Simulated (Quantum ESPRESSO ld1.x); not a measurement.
Am VII, configuration [Rn] 5f3. All-electron calculation, Dirac Kohn-Sham, LDA (Slater exchange, Perdew-Zunger correlation), spin-unpolarised, spherical densities, point nucleus; open shells fill j = l - 1/2 first. Program: ld1.x of Quantum ESPRESSO 7.5.

Spin-orbit splittings of the eigenvalues, e(l+1/2) - e(l-1/2), with zeta = 2 splitting/(2l+1) and mean radii in bohr:

shell  occ.  splitting (eV)  zeta (eV)  <r> j=l-1/2  <r> j=l+1/2
2p        6            4494       2996      0.04333      0.05399
3p        6            1044      696.2       0.1314       0.1506
3d       10           207.9      83.15       0.1296       0.1351
4p        6           277.1      184.7       0.3015       0.3390
4d       10           50.38      20.15       0.3342       0.3453
4f       14           13.50      3.858       0.3312       0.3365
5p        6           69.21      46.14       0.6467       0.7249
5d       10           10.50      4.201       0.7981       0.8243
5f        3           1.593     0.4552        1.093        1.112
6p        6           14.22      9.479        1.420        1.593

Time and hardware: the run behind this took 0.87 s of wall time on one thread (processor not recorded).
